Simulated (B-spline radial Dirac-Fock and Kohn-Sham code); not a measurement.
The computed values come from an atomic code on a B-spline grid: Dirac-Fock ΔSCF + Breit + QED. Free neutral atoms.

Q: Order these X-ray lines by photon energy, lowest first.
A. Cm Mγ
B. Bk Mβ
C. Lu Mγ
D. Au Mγ
E. Si Kα2
F. Xe Lα2

A: E (1740.2 eV), C (1829.9 eV), D (2411.8 eV), B (3842.5 eV), A (3976.0 eV), F (4098.0 eV).
